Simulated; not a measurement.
Reactions of GeH6OSSi, SMILES `O[SiH2][GeH2][SH]`.

Gas-phase electronic energies from the program, PBE0-D4/def2-TZVP geometries. CBS: MP2 limit from def2 TZ/QZ plus the TZ coupled-cluster correction, frozen cores. This one scheme is used for every species. DFT in def2-TZVPP. For Ge outer-core shells are correlated without core-valence functions, which leaves a few kJ/mol of doubt a bond. Scalar relativity is left out up to krypton. Each species was taken in one conformer, which may not be the lowest.

```
                                                               reaction  CCSD(T)/CBS(def2) (eV)
             `O[SiH2][GeH2][SH]` + CH₃OH → `C[O][GeH2][SH]` + `O[SiH3]`                   -0.27
                          `O[SiH2][GeH2][SH]` → `O[SiH3]` + `[SH][GeH]`                    1.11
                               `O[SiH2][GeH2][SH]` → `O[SiH2][S][GeH3]`                   -0.67
`O[SiH2][GeH2][SH]` + `CN[SiH2]F` → `CN([SiH2]O)[SiH2]F` + `[SH][GeH3]`                       ?
           `O[SiH2][GeH2][SH]` + `BCS` → `BC[SiH2]O` + `[SH][GeH2][SH]`                   -1.21
                  `O[SiH2][GeH2][SH]` + NH₃ → `N[SiH2][GeH2][SH]` + H₂O                    0.37
                            `O[SiH2][GeH2][SH]` → `[SiH3][O][GeH2][SH]`                       ?
                  `O[SiH2][GeH2][SH]` + H₂O → `O[SiH2][GeH2][OH]` + H₂S                       ?
                                `O[SiH2][GeH2][SH]` → `O[SiH](S)[GeH3]`                   -0.25
                 `O[SiH2][GeH2][SH]` + NH₃ → `[NH2][GeH2][SiH2]O` + H₂S                    0.46
```

Task: Fill in the missing values. (Best estimate.)

Result: Computed: `O[SiH2][GeH2][SH]` + `CN[SiH2]F` → `CN([SiH2]O)[SiH2]F` + `[SH][GeH3]`: -0.66 eV; `O[SiH2][GeH2][SH]` → `[SiH3][O][GeH2][SH]`: -0.40 eV; `O[SiH2][GeH2][SH]` + H₂O → `O[SiH2][GeH2][OH]` + H₂S: +0.34 eV.

Largest T1 diagnostic: 0.015, for `[SH][GeH]`.

Wall-clock times of runs on species here (3 to 14 atoms): PBE0-D4/def2-TZVPP single point (20 runs), 0.2 to 6.5 s each on 2 to 4 threads, plus one NVIDIA H100 GPU for one of the runs; PBE0-D4/def2-TZVP vibrational analysis (14 runs), 0.8 s to 3.2 min each on 2 to 4 threads, plus one NVIDIA H100 GPU for one of the runs. They ran on various AMD EPYC, Arm Neoverse and Intel Xeon processors (where recorded). Some hosts and some GPUs were shared with other jobs. The program was a development build.
